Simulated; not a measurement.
C3H7ClSi (`C/C(Cl)=C\[SiH3]`). Charge 0, multiplicity 1.

Z-matrix (Å, degrees):
```
C
C 1 1.487
H 1 1.093 2 110.5
H 1 1.093 2 110.4 3 118.5
H 1 1.091 2 111.2 3 -120.7
Cl 2 1.743 1 112.7 3 -59.2
C 2 1.329 1 127.2 3 120.8
Si 7 1.862 2 123.9 1 0.0
H 7 1.086 2 117.8 1 180.0
H 8 1.488 7 111.5 2 -59.6
H 8 1.485 7 108.5 2 -179.4
H 8 1.488 7 111.5 2 60.8
```

What are the harmonic wavenumbers in cm⁻¹ at PBE0-D4/def2-TZVP (finite differences of forces, unscaled)? (Estimate.)

Computed: 26, 143, 168, 180, 313, 378, 464, 592, 653, 734, 791, 850, 930, 943, 951, 993, 1055, 1094, 1280, 1410, 1455, 1471, 1686, 2213, 2215, 2237, 3052, 3122, 3140, 3180.

Is this a minimum?

Yes, all 30 modes are real.

Give the ideal-gas thermochemistry at 298.15 K and 1 bar (rigid rotor, harmonic oscillator; point group Cs, symmetry number 1).

Zero-point energy 225.6 kJ/mol; H(298) − E = 247.4 kJ/mol; entropy 361.9 J/(mol·K), of which translation 167.1, rotation 115.5, vibration 79.3; G(298) − E = 139.5 kJ/mol. Modes under 100 cm⁻¹ are hindered rotations or soft bends, so the harmonic entropy is rough.

Rotational constants (cm⁻¹)?

0.2446, 0.04815, 0.04111.

Wall times of runs on this molecule (12 atoms): PBE0-D4/def2-TZVP relaxation, 23 s; PBE0-D4/def2-TZVP vibrational analysis, 2.6 min. They ran on 4 threads of Arm Neoverse V2. The hosts were shared, so the times are rough. The program was a development build.
